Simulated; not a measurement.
System: fluoride with 1 H2O, sum formula H2OF (charge -1, singlet). It need not be the lowest isomer of its formula. SMILES: O.[F-]
Coordinates optimised at B3LYP-D3(BJ)/def2-TZVP:
```
O
H 1 0.9617
H 1 1.0827 2 101.89
F 3 1.3470 2 139.33 1 -180.00
```
Charge -1, spin multiplicity 1.

Quantity: vertical triplet-singlet gap (E(triplet) - E(singlet); each state is the SCF solution reached for its spin), in kJ/mol. Cores are frozen in the correlated levels unless marked. Open shells are spin-unrestricted. No spin-orbit coupling. No relativistic terms. Anions need diffuse functions: aug- sets have them; def2-D sets add few. Basis-set limits of correlation are two-point, X^-3; Hartree-Fock from the larger set.

| level | program | vertical triplet-singlet gap (kJ/mol) | minus last row |
|---|---|---|---|
| PBE/def2-TZVPD | unnamed code | 500.0 | -58.3 |
| PBE0/def2-TZVPD | unnamed code | 527.7 | -30.6 |
| SCS-MP2/def2-TZVPPD | unnamed code | 577.1 | 18.8 |
| CCSD/aug-cc-pVDZ | unnamed code | 492.2 | -66.1 |
| CCSD/aug-cc-pVTZ | unnamed code | 493.6 | -64.7 |
| CCSD/def2-TZVPPD | unnamed code | 548.4 | -9.9 |
| CCSD/CBS(def2-TZVPPD,def2-QZVPPD) | unnamed code | 549.6 | -8.7 |
| CCSD(T)/aug-cc-pVTZ | unnamed code | 501.3 | -57.0 |
| CCSD(T)/def2-TZVPPD | unnamed code | 555.5 | -2.8 |
| CCSD(T)/CBS(def2-TZVPPD,def2-QZVPPD) | unnamed code | 558.3 | 0.0 |
